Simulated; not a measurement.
Neutral meitnerium, 109 electrons, occupied as [Rn] 5f14 6d7 7s2 (a chosen configuration; the ground configuration is not known). Method: non-relativistic Kohn-Sham, MS2 meta-GGA, spin-polarised, spherical densities, point nucleus; open shells are filled with parallel spins first (spin-orbit coupling, left out, can overturn this in heavy ions); meta-GGA in the generalised Kohn-Sham scheme; relativity is left out, which matters for an element this heavy; computed with a radial shooting solver on a logarithmic mesh with Libxc functionals.

Local quantities along the radius. ELF = 1/(1 + alpha^2) is the electron localisation function; alpha = (tau - tau_W)/tau_unif compares the Pauli kinetic energy density with that of the uniform gas (summed over spins); -r V(r) is the screened charge that the Kohn-Sham potential of spin up presents (atomic units).

r (bohr),ELF,alpha,-r V(r)
0.001485,0.999,0.03222,107.9
0.002078,0.999,0.03837,107.5
0.002908,0.998,0.04902,106.9
0.004037,0.995,0.06842,106.1
0.005649,0.988,0.1098,105.0
0.007905,0.958,0.2088,103.5
0.01106,0.818,0.4720,101.3
0.01536,0.477,1.048,98.52
0.02149,0.346,1.376,94.96
0.03007,0.578,0.8551,90.51
0.04208,0.694,0.6639,84.92
0.05841,0.472,1.058,78.14
0.08174,0.460,1.083,70.10
0.1144,0.654,0.7267,61.14
0.1601,0.383,1.271,51.21
0.2222,0.600,0.8170,41.51
0.3109,0.608,0.8037,31.74
0.4351,0.295,1.545,23.24
0.6088,0.713,0.6340,15.92
0.8452,0.411,1.197,9.974
1.183,0.498,1.005,5.999
1.655,0.605,0.8077,3.430
2.316,0.321,1.455,1.966
3.215,0.304,1.513,1.167
4.499,0.529,0.9427,0.7199
6.295,0.666,0.7081,0.4320
8.809,0.597,0.8222,0.2108
12.23,0.269,1.650,0.06360

On this mesh the ELF has minima near r = 0.021, 0.069, 0.16, 0.44, 1.00, 2.7 bohr, which separate the shells, and maxima near 0.042 (0.69), 0.11 (0.65), 0.26 (0.71), 0.61 (0.71), 1.4 (0.63), 6.3 (0.67).

Self-consistent cycle (total energy in hartree, residual of the potential): 1: -38386.25919, 7e+00; 2: -38387.13400, 4e+00; 3: -38387.50062, 4e-01; 4: -38387.51724, 1e-01; 5: -38387.51824, 2e-02; 6: -38387.51831, 1e-02; 7: -38387.51834, 3e-03; 8: -38387.51834, 3e-04; 9: -38387.51834, 1e-04; 10: -38387.51834, 1e-05; 11: -38387.51834, 7e-07.

Time and hardware: the run behind this needed 0.39 s (wall time) on one thread (processor not recorded).
